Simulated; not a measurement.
Valence configurations of the actinium ion Ac+ (all share [Rn]). Calculated with a radial shooting solver on a logarithmic mesh with Libxc functionals: Dirac Kohn-Sham, LDA (Slater exchange, Perdew-Wang correlation), spin-unpolarised, spherical densities, point nucleus; open shells fill j = l - 1/2 first. Energies are relative to 7s2; eigenvalues in eV.

valence      E (eV)  e(5f5/2)  e(6d3/2)  e(7p1/2)  e(7s1/2)
7s2           0.000         -         -         -    -9.456
6d2           2.046         -    -7.040         -         -
6d1 7s1       0.910         -    -7.832         -    -8.862
7p2           6.358         -         -    -7.180         -
7s1 7p1       3.148         -         -    -6.782    -9.959
7s1.5 7p0.5   1.567         -         -    -6.566    -9.713
5f1 7s1       3.486    -4.039         -         -    -8.438
5f1 6d1       4.893    -3.208    -6.461         -         -
5f2           8.368    -2.789         -         -         -
6d1 7p1       3.911         -    -8.498    -6.361         -

NIST lists [Rn] 7s2 as the ground configuration; this level of theory agrees among the configurations tried. The energies are those of spherical spin-averaged densities, not of single terms.

Cost: 10 timed runs behind this took 0.19 to 0.27 s of wall time each (median 0.21 s), on one thread (processor not recorded).
